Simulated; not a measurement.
Results of a calculation; reference values are marked as such.
Question: Ionisation of Db3+, [Rn] 5f14 6d2, to Db4+, [Rn] 5f14 6d1, under several functionals. Dirac Kohn-Sham, spin-unpolarised, spherical densities, finite nucleus; open shells are shared between the two j in proportion to 2j + 1; a radial shooting solver on a logarithmic mesh with Libxc functionals. Known Delta-SCF values: LDA (Slater exchange, Perdew-Zunger correlation) 32.983 eV; BP86 32.685 eV; BLYP 32.612 eV. What does XLYP give, and what is its highest occupied eigenvalue?

Answer: 32.652 eV by Delta-SCF; the 6d5/2 eigenvalue is -26.697 eV. NIST: 33 eV (theoretical).

Beside tabulated values, note that spin-unpolarised runs miss the spin-polarisation part of the exchange energy of open shells.

Cost: 8 timed runs behind this took 0.23 to 0.24 s of wall time each (median 0.23 s), on one thread (processor not recorded).
